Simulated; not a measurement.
`CC[Se][Hf]([Cl])([Cl])[Cl]` + silanol → `[SiH3][O][Hf]([Cl])([Cl])[Cl]` + `CC[SeH]`  (ligand exchange at the Hf–Se bond)

Program: an electronic-structure code. Geometries: PBE0-D4/def2-TZVP. ΔE: electronic, gas phase. CBS: MP2 limit from def2 TZ/QZ plus the TZ coupled-cluster correction, frozen cores. Functionals use def2-TZVPP. def2 core potentials past Kr. For Hf, Se outer-core shells are correlated without core-valence functions, which leaves a few kJ/mol of doubt a bond. Scalar relativity is left out up to krypton. Each species was taken in one conformer, which may not be the lowest. Close contacts that the SMILES don't draw, and that count in the energies: H···Hf 2.67 Å in `CC[Se][Hf]([Cl])([Cl])[Cl]`.

| level | ΔE (kJ/mol) |
| --- | --- |
| revPBE-D4 | -60.0 |
| RPA@PBE/def2-TZVPP | -67.2 |
| MP2/def2-TZVPP | -53.9 |
| HF/CBS(def2) | -101.9 |

**Question.** What does CCSD(T)/CBS give? (Estimate.)

**Answer.** Computed: -61.8 kJ/mol. The listed levels differ from it by 1.8, -5.4, 7.9, -40.1 kJ/mol.

Largest T1 diagnostic among the species: 0.014.

Leaving LDA and LC-ωPBE aside and taking each functional with its dispersion term where it has one, the values, not all of them listed here, spread over 24.1 kJ/mol, from CAM-B3LYP-D4 to PBE-D4. LDA lies +10.8 kJ/mol from PBE without D4. In def2-TZVPP, CCSD(T) changes the Hartree–Fock value by +33.6 kJ/mol (the triples alone add +7.8 kJ/mol) and MP2 changes it by +45.8 kJ/mol. At CCSD(T), def2-SVP lies −27.7 kJ/mol from the extrapolated value and def2-TZVPP −4.2 kJ/mol.

CCSD(T)/CBS has its own doubt, a few kJ/mol and more with outer-core shells, so smaller differences from it don't rank the levels.

Wall times of runs on species here (6 to 12 atoms): revPBE-D4/def2-TZVPP single point (4 runs), 0.8 to 5.5 s each on 2 threads, plus one NVIDIA H100 GPU for 2 of the runs; PBE0-D4/def2-TZVP vibrational analysis (4 runs), 22 s to 3.7 min each on 2 threads, plus one NVIDIA H100 GPU for 2 of the runs. The processor was AMD EPYC 7R13 (where recorded). Some hosts and some GPUs were shared, and the program was a development build.
